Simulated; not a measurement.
A set of 12 reactions (hydrogenolysis), with CCSD(T)/CBS values in kJ/mol:

```csv
reaction,ΔE
`NCOCF` + H₂ → `COCN` + H–F,-67.3
`O=[C]([SiH3])[SnH3]` + H₂ → `O=[CH][SnH3]` + SiH₄,-32.8
`P[SiH2]CCl` + H₂ → `[SiH3]P` + `CCl`,-25.1
`O[Si](O)(Br)Br` + H₂ → `O[SiH](O)Br` + HBr,72.5
`[OH][GaH][SiH2]F` + H₂ → `F[SiH2][GaH2]` + H₂O,53.4
`[CH3][Ga]([SH])[CH2]F` + H₂ → `[CH3][GaH][SH]` + `CF`,-43.3
`[NH2][Al]([OH])[SiH2]Cl` + H₂ → `[NH2][Al]([OH])[SiH3]` + HCl,71.5
`[CH3][GaH][N]=C=O` + H₂ → `[CH3][GaH2]` + `N=C=O`,85.7
`[F][In]([Br])[Br]` + H₂ → `[Br][InH][Br]` + H–F,22.3
`[SiH3][CH2][AlH][SiH2]Cl` + H₂ → `[AlH2][CH2][SiH3]` + `[SiH3]Cl`,-15.8
`C[SiH2][SiH](O)F` + H₂ → `O[SiH](F)[SiH3]` + CH₄,-27.5
`N[C@@H]1N[Si@@H](O)S1` + H₂ → `O[SiH]1NCS1` + NH₃,-55.7
```

Program: an electronic-structure code. Geometries: PBE0-D4/def2-TZVP. ΔE: electronic, gas phase. CBS: MP2 limit from def2 TZ/QZ plus the TZ coupled-cluster correction, frozen cores. This one scheme is used for every species. DFT in def2-TZVPP. B3LYP here is the variant with VWN-RPA as its local correlation; programs differ in this. Elements past krypton have def2 core potentials. For Br, Ga, In, Sn outer-core shells are correlated without core-valence functions, which leaves a few kJ/mol of doubt a bond. Scalar relativity is left out up to krypton. Each species was taken in one conformer, which may not be the lowest. Close contacts that the SMILES don't draw, and that count in the energies: Cl···Al 2.50 Å in `[SiH3][CH2][AlH][SiH2]Cl`.

Q: Give the mean, mean absolute and largest difference (level minus CCSD(T)/CBS, kJ/mol) for: PBE-D4, r2SCAN-D4, PBE0-D4, B3LYP-D4, ωB97M-V, B2PLYP, PBE, r2SCAN, PBE0, HF/def2-TZVPP, MP2/def2-TZVPP, CCSD/def2-TZVPP, MP2/CBS(def2), CCSD/CBS(def2). (Estimate.)

A: Computed: 
```
          level   mean  mean absolute  largest
         PBE-D4    4.8            7.0     22.1
      r2SCAN-D4    4.6            5.4     16.6
        PBE0-D4   -0.8            4.7     11.8
       B3LYP-D4    0.7            3.3     11.7
        ωB97M-V   -0.7            2.9     11.1
         B2PLYP   -3.9            6.3    -13.8
            PBE   -0.7            6.3    -16.0
         r2SCAN    3.1            4.9     16.5
           PBE0   -5.7            7.0    -13.5
  HF/def2-TZVPP  -21.3           22.6    -56.5
 MP2/def2-TZVPP    2.6            3.5      8.1
CCSD/def2-TZVPP   -7.6            7.8    -12.4
  MP2/CBS(def2)    5.3            6.0     11.6
 CCSD/CBS(def2)   -4.9            4.9     -9.7
```

The largest T1 diagnostic in the set is 0.018, for `N=C=O` (customary mark 0.02).

CCSD(T)/CBS is a level of theory with its own doubt, and the functionals carry their triple-zeta basis error, so these figures describe this set and don't rank the functionals.

Wall times of runs on species here (2 to 13 atoms): PBE-D4/def2-TZVPP single point (36 runs), 0.1 to 4.6 s each on 2 to 4 threads, plus one NVIDIA H100 GPU for one of the runs; r2SCAN-D4/def2-TZVPP single point (36 runs), 0.2 to 18 s each on 2 to 4 threads, plus one NVIDIA H100 GPU for one of the runs; wB97M-V/def2-TZVPP single point (36 runs), 0.15 to 24 s each on 2 to 4 threads, plus one NVIDIA H100 GPU for one of the runs; PBE0-D4/def2-TZVP vibrational analysis (28 runs), 0.15 s to 5 min each on 2 to 4 threads. They ran on various AMD EPYC, Arm Neoverse and Intel Xeon processors (where recorded). Some hosts and some GPUs were shared, and the program was a development build.
